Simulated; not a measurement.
Candidate structures and what became of them. H8O3Si3, drawn as O[SiH](O)[SiH2]O[SiH3]. Multiplicity 1 throughout.

Start A:

```xyz
14

O      2.2093    -1.7217     0.9808
Si     1.3272    -0.4343     0.2666
O      2.0325    -0.0231    -1.2433
Si    -0.7922    -1.0640    -0.0464
O     -1.8251    -0.0103     0.8374
Si    -1.5373     1.5650     0.2099
H      2.1393    -2.4654     0.3305
H      1.3601     0.7343     1.1586
H      1.5206     0.7667    -1.5514
H     -1.0943    -0.9882    -1.4849
H     -0.9466    -2.4484     0.4288
H     -1.8707     1.6136    -1.2230
H     -2.3919     2.5273     0.9205
H     -0.1311     1.9485     0.4160
```
Charge 0, spin multiplicity 1.

The numbers are results of PBE0/def2-TZVP, restricted as run, not measurements.

|  | start | first stationary point | final structure | point group; torsions O1-Si2-Si4-O5, Si2-Si4-O5-Si6, H7-O1-Si2-Si4 (°) | ΔE (kcal/mol) |
|---|---|---|---|---|---|
| A | torsions set: O1-Si2-Si4-O5 = 120 deg, Si2-Si4-O5-Si6 = 60 deg, H7-O1-Si2-Si4 = 60 deg | minimum | same bonds | C1; -158, 60, 62 | 1.5 |
| B | force-field geometry of the drawing | very flat minimum | same bonds | C1; -118, -177, 55 | 0.8 |
| C | torsions set: O1-Si2-Si4-O5 = 0 deg, Si2-Si4-O5-Si6 = 180 deg, H7-O1-Si2-Si4 = -120 deg | very flat minimum | same bonds | C1; -49, 48, 172 | 1.3 |
| D | torsions set: O1-Si2-Si4-O5 = 120 deg, Si2-Si4-O5-Si6 = 60 deg, H7-O1-Si2-Si4 = 0 deg | minimum | same bonds | C1; -161, 47, 50 | 0.0 |
| E | torsions set: O1-Si2-Si4-O5 = 0 deg, Si2-Si4-O5-Si6 = -60 deg, H7-O1-Si2-Si4 = 180 deg | minimum | same bonds | C1; -49, 47, 172 | 1.3 |
| F | torsions set: O1-Si2-Si4-O5 = 0 deg, Si2-Si4-O5-Si6 = 60 deg, H7-O1-Si2-Si4 = 180 deg | minimum | same bonds | C1; 48, -58, -156 | 0.9 |

ΔE is the electronic energy of the final structure above the lowest one found. Bonds are judged by distance (1.2 times the sum of covalent radii, 1.32 for bridging hydrogen, 1.5 where pieces are held stiffly; atoms across a flat four-ring of two O, N, S or halogen bridges, and doubly bridged s-block atoms, are not joined). These are local relaxations, not a global search.
